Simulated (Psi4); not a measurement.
H4Cl2Ga2, singlet, at a GFN2-xTB geometry (such geometries of metal compounds can be far from the true shape). Base run: Psi4 1.11 with M06-2X/STO-3G.

The Psi4 input:
```
memory 2 GB

molecule {
0 1
  Ga    1.62823657   -0.00036329   -0.00619101
  Ga   -1.62823657    0.00036329    0.00619101
  Cl    0.00032830    1.60113949   -0.00761274
  H     2.36593194    0.00596088    1.35574437
  H     2.35555095   -0.00701433   -1.37369677
  Cl   -0.00032830   -1.60113949    0.00761274
  H    -2.35555095    0.00701433    1.37369677
  H    -2.36593194   -0.00596088   -1.35574437
}

set basis sto-3g

energy('m06-2x')
print_variables()
```

Variants of this job, named by their change:

```tsv
change	E (Eh)	core-seconds (rough)
base	-4717.27917	7
functional = wb97x-v	-4716.97954	100
functional = hse06	-4716.69160	20
functional = bhhlyp	-4717.44530	5
functional = revpbe	-4716.86230	6
functional = cam-b3lyp	-4717.39354	7
functional = r2scan	-4717.48342	10
functional = svwn	-4709.89996	4
functional = m06	-4717.13691	7
functional = wb97m-v	-4717.59462	100
functional = pbe	-4716.23664	6
functional = mn15	-4710.89065	8
functional = hf (with energy('scf'))	-4713.40927	3
```

Totals shift with the method and basis; they matter in differences.
